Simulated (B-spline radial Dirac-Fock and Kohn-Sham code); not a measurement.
Form factor and incoherent scattering function of U²⁸⁺

System: U²⁸⁺, configuration [Kr] 4d10 4f14 5s2 5p2.

The run's input, task.json:

```json
{"items": [{
  "Z": 92,
  "q": 28,
  "cfg": [[1, 0, 2], [2, 0, 2], [2, 1, 6], [3, 0, 2], [3, 1, 6], [3, 2, 10], [4, 0, 2], [4, 1, 6], [4, 2, 10], [4, 3, 14], [5, 0, 2], [5, 1, 2]],
  "A": 238,
  "rrms": 5.8571,
  "do": ["scatter"],
  "s": [0.0, 0.05, 0.1, 0.15, 0.2, 0.25, 0.3, 0.35, 0.4, 0.45, 0.5, 0.6, 0.7, 0.8, 0.9, 1.0, 1.1, 1.2, 1.4, 1.6, 1.8, 2.0, 2.5, 3.0, 3.5, 4.0, 5.0, 6.0],
  "pz": [0, 0.1, 0.14, 0.19, 0.26, 0.36, 0.5, 0.69, 0.95, 1.3, 1.8, 2.5, 3.4, 4.7, 6.5, 9.0, 12.0, 17.0, 24.0, 33.0, 45.0],
  "hv_scatter": [1000, 5000, 10000, 17479.3, 30000, 50000, 100000, 1000000]
}]}
```

Run with: `python xray_run.py task.json out`

These are calculated numbers from a B-spline atomic structure program; the model is relativistic Hartree-Fock (Dirac-Fock) wave functions, averaged over the configuration. f₀ is the Fourier transform of the spherical electron density, S the Waller-Hartree incoherent function, and s = sin θ/λ. The electron scattering factor follows from the Mott-Bethe formula f_e = 0.023934 Å⁻¹·(Z − f₀)/s².

```
s (Å⁻¹)      f₀       S  f_e (Å)
      0  64.000   0.000        –
   0.05  63.877   0.107  269.234
    0.1  63.512   0.423   68.183
   0.15  62.912   0.934   30.942
    0.2  62.090   1.620   17.897
   0.25  61.061   2.453   11.848
    0.3  59.847   3.404    8.551
   0.35  58.470   4.444    6.551
    0.4  56.954   5.544    5.242
   0.45  55.324   6.680    4.335
    0.5  53.607   7.833    3.676
    0.6  50.004  10.131    2.792
    0.7  46.323  12.364    2.231
    0.8  42.704  14.506    1.844
    0.9  39.250  16.553    1.559
      1  36.026  18.506    1.340
    1.1  33.068  20.367    1.166
    1.2  30.388  22.137    1.024
    1.4  25.850  25.413    0.808
    1.6  22.311  28.381    0.652
    1.8  19.614  31.112    0.535
      2  17.589  33.662    0.445
    2.5  14.369  39.310    0.297
      3  12.257  43.748    0.212
    3.5  10.396  47.038    0.159
      4   8.721  49.519    0.125
      5   6.339  53.104    0.082
      6   5.135  55.607    0.058
```

f₀ starts at the number of electrons, 64, and has fallen to half at s ≈ 1.14 Å⁻¹. The sum of ⟨r²⟩ over the electrons is 6.665 bohr². For an ion f_e diverges as s goes to zero, because of the net charge.
